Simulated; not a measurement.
Results of a calculation; reference values are marked as such.
Au XXII, 58 electrons, occupied as [Ar] 3d10 4s2 4p5 4d10 4f12 5p1 (not the ground configuration). Code: a radial shooting solver on a logarithmic mesh with Libxc functionals. Model: non-relativistic Kohn-Sham, r2SCAN, spin-polarised, spherical densities, point nucleus; open shells are filled with parallel spins first (spin-orbit coupling, left out, can overturn this in heavy ions); meta-GGA in the generalised Kohn-Sham scheme; relativity is left out, which matters for an element this heavy.

Unscreened Slater integrals over Kohn-Sham orbitals (hartree). They are taken over the spin-up orbitals. Empty in this configuration: 5s.

integral      value
F0(5p,5p)    1.0121
F2(5p,5p)   0.54961
F0(5p,4f)    1.2356
F2(5p,4f)   0.40399
G2(5p,4f)   0.12575
G4(5p,4f)   0.11726
F0(5p,4d)    1.2351
F2(5p,4d)   0.40755
G1(5p,4d)   0.11418
G3(5p,4d)   0.11642
F0(5p,4p)    1.2360
F2(5p,4p)   0.40618
G0(5p,4p)  0.085467
G2(5p,4p)   0.11307
F0(5p,5s)    1.0273
G1(5p,5s)   0.71451
F0(4f,4f)    2.0532
F2(4f,4f)    1.0576
F4(4f,4f)   0.68254
F6(4f,4f)   0.49687
F0(4f,4d)    2.0242
F2(4f,4d)    1.0130
F4(4f,4d)   0.65780
G1(4f,4d)    1.1212
G3(4f,4d)   0.74277
G5(4f,4d)   0.53662
F0(4f,4p)    2.0270
F2(4f,4p)    1.0244
G2(4f,4p)   0.85123
G4(4f,4p)   0.61032
F0(4f,5s)    1.2652
G3(4f,5s)   0.13054
F0(4d,4d)    2.0212
F2(4d,4d)    1.0375
F4(4d,4d)   0.70092
F0(4d,4p)    2.0230
F2(4d,4p)    1.0466
G1(4d,4p)    1.3040
G3(4d,4p)   0.83087
F0(4d,5s)    1.2645
G2(4d,5s)   0.12562
F0(4p,4p)    2.0290
F2(4p,4p)    1.0681
F0(4p,5s)    1.2655
G1(4p,5s)   0.11520
F0(5s,5s)    1.0435

Derived for the open shells (J is the average intra-shell exchange parameter used in DFT+U). 4p: J = F2/5 = 0.2136 hartree. 4f: F4/F2 = 0.645, F6/F2 = 0.470, J = (286 F2 + 195 F4 + 250 F6)/6435 = 0.08699 hartree. 5p: J = F2/5 = 0.1099 hartree.

Run time: the run behind this took 0.28 s of wall time on one thread (processor not recorded).
